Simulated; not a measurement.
Values are calculated unless marked as measured or tabulated.
Species: the silicon ion Si2+. Configuration: [Ne] 3s2. Level of theory: non-relativistic Kohn-Sham, exchange-only LDA, spin-polarised, spherical densities, point nucleus (a radial shooting solver on a logarithmic mesh with Libxc functionals).

Normalised radial functions P(r) = r R(r), r in bohr:

r	2s	2p	3s
0.00405	0.1027	0.0014	0.0328
0.004566	0.1150	0.0017	0.0367
0.00519	0.1295	0.0022	0.0414
0.005852	0.1447	0.0028	0.0462
0.006598	0.1614	0.0036	0.0516
0.007439	0.1798	0.0045	0.0575
0.008388	0.2000	0.0057	0.0639
0.009457	0.2220	0.0072	0.0710
0.01075	0.2477	0.0093	0.0792
0.01212	0.2738	0.0117	0.0875
0.01366	0.3019	0.0147	0.0965
0.01541	0.3318	0.0184	0.1060
0.01737	0.3635	0.0231	0.1161
0.01958	0.3967	0.0289	0.1267
0.02226	0.4332	0.0367	0.1383
0.0251	0.4680	0.0458	0.1494
0.0283	0.5027	0.0569	0.1604
0.0319	0.5361	0.0706	0.1710
0.03597	0.5672	0.0873	0.1808
0.04056	0.5946	0.1077	0.1894
0.0461	0.6175	0.1340	0.1965
0.05197	0.6310	0.1638	0.2005
0.0586	0.6344	0.1994	0.2012
0.06607	0.6251	0.2414	0.1977
0.0745	0.6003	0.2905	0.1891
0.08467	0.5538	0.3515	0.1733
0.09546	0.4886	0.4171	0.1515
0.1076	0.4005	0.4911	0.1221
0.1214	0.2881	0.5732	0.0848
0.1368	0.1512	0.6626	0.0395
0.1543	-0.0088	0.7577	-0.0130
0.1753	-0.2013	0.8631	-0.0758
0.1977	-0.3967	0.9623	-0.1387
0.2229	-0.5989	1.0577	-0.2024
0.2513	-0.7983	1.1447	-0.2632
0.2834	-0.9841	1.2182	-0.3164
0.3195	-1.1445	1.2727	-0.3569
0.3631	-1.2752	1.3045	-0.3802
0.4094	-1.3501	1.3055	-0.3784
0.4616	-1.3729	1.2763	-0.3499
0.5205	-1.3420	1.2168	-0.2925
0.5868	-1.2607	1.1288	-0.2062
0.667	-1.1273	1.0085	-0.0850
0.752	-0.9708	0.8776	0.0507
0.8479	-0.7984	0.7370	0.1996
0.956	-0.6250	0.5952	0.3520
1.078	-0.4636	0.4604	0.4965
1.215	-0.3244	0.3396	0.6217
1.381	-0.2064	0.2317	0.7218
1.557	-0.1255	0.1523	0.7755
1.756	-0.0705	0.0937	0.7852
1.98	-0.0362	0.0535	0.7509
2.232	-0.0168	0.0281	0.6779
2.517	-0.0070	0.0134	0.5762
2.86	-0.0024	0.0054	0.4516
3.225	-0.0007	0.0020	0.3345
3.636	-0.0002	0.0007	0.2298
4.1	0.0000	0.0002	0.1453
4.623	0.0000	0.0000	0.0839
5.212	0.0000	0.0000	0.0438
5.924	0.0000	0.0000	0.0194
6.679	0.0000	0.0000	0.0079
7.531	0.0000	0.0000	0.0028

2s: eigenvalue -157.42 eV, 1 radial node at r = 0.153 bohr, <r> = 0.572 bohr, 90 % of the charge inside 0.902 bohr. 2p: eigenvalue -115.01 eV, 0 radial nodes, <r> = 0.538 bohr, 90 % of the charge inside 0.906 bohr. 3s: eigenvalue -27.315 eV, 2 radial nodes at r = 0.150, 0.720 bohr, <r> = 1.97 bohr, 90 % of the charge inside 2.94 bohr.

Run time: the calculation behind this took 2 s of wall time on one thread (processor not recorded).
